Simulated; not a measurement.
Energy profile

The step: Si₄NH₁₁ ([NH2][Si]([SiH3])([SiH3])[SiH3]) + C₂H₆Zn ([CH3][Zn][CH3]) → CH₁₃NSi₄Zn ([CH3][Zn][NH][Si]([SiH3])([SiH3])[SiH3]) + CH₄; bonds formed: Zn1–N5, C2–H4; bonds broken: Zn1–C2, H4–N5 (atoms numbered as in the saddle structure below).

```xyz
25
angstrom
Zn -0.9282 0.1810 -1.7872
C -2.7739 0.0592 -0.5574
C -0.4261 1.1041 -3.4252
H -1.5722 -0.6898 -0.2927
N -0.3349 -1.1362 -0.3129
Si 0.7497 -0.5407 0.9132
Si 0.6919 -1.7663 2.9105
Si 2.9642 -0.4009 0.1552
Si 0.0766 1.6642 1.3527
H -3.4537 -0.2314 -1.3645
H -2.8603 1.1400 -0.4017
H -3.1649 -0.4057 0.3546
H -0.7977 2.1312 -3.4173
H 0.6600 1.1293 -3.5363
H -0.8477 0.5994 -4.2978
H -0.2118 -2.1069 -0.5797
H 1.1265 -3.1730 2.6799
H -0.6862 -1.7932 3.4745
H 1.6052 -1.1528 3.9142
H 3.8544 0.1488 1.2148
H 3.0421 0.4874 -1.0389
H 3.4743 -1.7451 -0.2366
H -0.1314 2.3738 0.0527
H 1.1398 2.3815 2.1062
H -1.1961 1.7424 2.1200
```

Electronic energies by CCSD(T) at an estimated basis limit (MP2 extrapolated from triple and quadruple zeta, plus CCSD(T) − MP2 in triple zeta), on PBE0-D4/def2-TZVP structures; C$_{2}$H$_{17}$NSi$_{4}$Zn, singlet; no counterpoise correction. Program: an electronic-structure code. Basis: def2-TZVPP and def2-QZVPP. Cores are frozen in the correlated methods. The 3s and 3p shells of Cu and Zn are frozen; filled d shells are correlated. Extrapolation: Hartree–Fock as exp(−7.88 √X), correlation as X^−2.97.

Task: Give the profile in kcal/mol, counted from the separated reactants. (To be estimated.)

Result: The calculation gives:
```json
{"point": "separated: C$_{2}$H$_{6}$Zn (linked as [CH3][Zn][CH3]; Zn1, C2, C3, H10, H11, H12, H13, H14, H15; singlet) + Si$_{4}$NH$_{11}$ (linked as [NH2][Si]([SiH3])([SiH3])[SiH3]; H4, N5, Si6, Si7, Si8, Si9, H16, H17, H18, H19, H20, H21, H22, H23, H24, H25; singlet)", "kcal/mol": "0.00"}
{"point": "start structure", "kcal/mol": "-8.80"}
{"point": "saddle", "kcal/mol": "22.24"}
{"point": "end structure", "kcal/mol": "-18.82"}
{"point": "separated: CH$_{13}$NSi$_{4}$Zn (linked as [CH3][Zn][NH][Si]([SiH3])([SiH3])[SiH3]; Zn1, C3, N5, Si6, Si7, Si8, Si9, H13, H14, H15, H16, H17, H18, H19, H20, H21, H22, H23, H24, H25; singlet) + CH$_{4}$ (C2, H4, H10, H11, H12; singlet)", "kcal/mol": "-16.43"}
```

No T1 diagnostic of these runs exceeds 0.015.

The step is the kind of exchange with an N–H group that builds nitride films in atomic layer and chemical vapour deposition. Here a small cluster stands in for the surface site.

For scale, one of the runs: CCSD(T)/def2-TZVPP, 563 basis functions, launched by `dft run in.yaml --threads 11 --pin off --events-out ev --progress --plain --max-ram 174080MiB --backend cuda --devices 0, --max-vram 75GiB`. Hardware: 11 CPU threads of an AMD EPYC 7R13 and one NVIDIA H100, shared host. Wall time 44 s; peak host memory 1.6 GiB.
